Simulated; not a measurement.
Values are calculated unless marked as measured or tabulated.
The thorium ion Th2+ inside a hard spherical wall (all orbitals vanish at R), configuration held at [Rn] 5f1 6d1 and not refilled when levels cross. Level of theory: scalar-relativistic Kohn-Sham, r2SCAN, spin-polarised, spherical densities, finite nucleus; open shells are filled with parallel spins first (spin-orbit coupling, left out, can overturn this in heavy ions); meta-GGA in the generalised Kohn-Sham scheme; Fermi nuclear charge, rms radius 5.7848 fm (a radial shooting solver on a logarithmic mesh with Libxc functionals). Eigenvalues in eV for spin up, with the zero of energy where the potential of the charges vanishes at infinity; a dash marks a level that is unbound or too diffuse for the functional's potential to be trusted. A positive occupied level is held by the wall or, in an anion where self-interaction has pushed it up, behind a barrier. The pressure on the wall is -dE/dV.

R (bohr)  E (hartree)  kinetic (hartree)    e(6s)    e(6p)  e(7s, empty)    e(6d)    e(5f)  e(7p, empty)  pressure (GPa)
free      -26435.9662          30782.607  -57.171  -34.988       -14.124  -13.914  -13.611        -9.511               0
20        -26435.9662          30782.607  -57.171  -34.988       -14.124  -13.914  -13.611        -9.511        < 0.0001
15        -26435.9662          30782.607  -57.171  -34.988       -14.124  -13.914  -13.611        -9.511        < 0.0001
12        -26435.9662          30782.607  -57.171  -34.988       -14.124  -13.914  -13.611        -9.507        < 0.0001
10        -26435.9662          30782.607  -57.169  -34.987       -14.121  -13.913  -13.609        -9.466        0.000817
5         -26435.9196          30782.911  -56.268  -34.195       -10.495  -12.397  -12.629        -1.592            6.86
3.5       -26435.2933          30786.639  -51.681  -29.179        10.630   -2.859   -6.985        29.465             257
2.5       -26430.2454          30810.420  -32.661   -4.133        91.339   36.839   13.975        128.34            4930
2         -26416.6880          30865.270    6.887   48.026        226.92   108.95   47.636        283.11           29100

Run times: 9 timed runs behind this took 0.34 to 0.4 s of wall time each (median 0.38 s), on one thread (processor not recorded).
